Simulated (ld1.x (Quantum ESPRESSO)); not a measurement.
## How hard is this antimony TM potential?

* Element: antimony
* Generator: ld1.x (Quantum ESPRESSO) 7.5
* Type: norm-conserving Troullier–Martins (Kleinman–Bylander form)
* Functional: PBE
* Relativity: scalar-relativistic
* Frozen core: [Ar] 3d10
* Valence charge: 23
* Reference configuration: 4s2 4p6 4d10 5s2 5p3
* Partial waves: 4p (bound): rc 0.80 bohr; 4d (bound): rc 1.65 bohr; 4s (bound): rc 1.10 bohr
* Local potential: the s channel
* Core correction: a·sin(br)/r model core, default radius (core density twice the valence density)

Occupied shells without a wave of their own: 5p, 5s. They enter only through the test configuration that unscreens the potential, and ld1.x also counts them in the model core charge.

The pseudo-atom Hamiltonian at the reference potential is diagonalised in spherical Bessel functions j_l(qr) that vanish at 20 bohr, with q² up to the cutoff. All-electron valence levels (Ry): 4p -7.4812, 5p -0.3548, 4d -2.4628, 4s -10.9391, 5s -0.9430.

Q: How do the lowest levels (Ry) of each channel move with the cutoff, and are there ghosts?

A:

| cutoff (Ry) | p #1 | p #2 | p #3 | d #1 | d #2 | s #1 | s #2 | f #1 | f #2 | Σ f·Δε (mRy) |
| --- | --- | --- | --- | --- | --- | --- | --- | --- | --- | --- |
| 8 | -3.5402 | -0.0861 | 0.0516 | -0.0857 | 0.0665 | -9.5814 | -0.6812 | 0.1093 | 0.2296 | 51746.5 |
| 18 | -6.4106 | -0.2457 | 0.0311 | -0.8777 | 0.0561 | -10.2894 | -0.9774 | 0.1093 | 0.2296 | 24117.8 |
| 35 | -7.2997 | -0.3550 | 0.0232 | -1.9750 | 0.0525 | -10.5715 | -0.9969 | 0.1093 | 0.2295 | 6879.1 |
| 55 | -7.3251 | -0.3613 | 0.0228 | -2.4148 | 0.0513 | -10.8827 | -1.0358 | 0.1093 | 0.2295 | 1609.6 |
| 90 | -7.4513 | -0.3708 | 0.0222 | -2.4625 | 0.0511 | -10.9106 | -1.0488 | 0.1093 | 0.2295 | 264.9 |
| 140 | -7.4733 | -0.3762 | 0.0219 | -2.4627 | 0.0511 | -10.9370 | -1.0506 | 0.1093 | 0.2295 | 57.9 |
| 230 | -7.4807 | -0.3772 | 0.0218 | -2.4628 | 0.0511 | -10.9389 | -1.0514 | 0.1093 | 0.2295 | 4.7 |
| 400 | -7.4813 | -0.3774 | 0.0218 | -2.4628 | 0.0511 | -10.9391 | -1.0514 | 0.1093 | 0.2295 | 0.0 |

Result: no extra level below or beside the all-electron valence levels (p, d, s, f tested); 10 mRy is reached at 230 Ry and 1 mRy at over 300 Ry.

The potential misses its own reference levels by up to 1.5 eV, so it is not fit for use. ld1.x takes every shell without a wave as core, so the model core holds the 5p, 5s electrons as well and exchange and correlation see them twice. This cancels in the reference configuration, but the file is broken for other ones, and its errors say nothing about a proper core correction. Its largest configuration-test error is -6900 meV.

The calculation behind this took 1.7 s of wall time on one thread (processor not recorded).
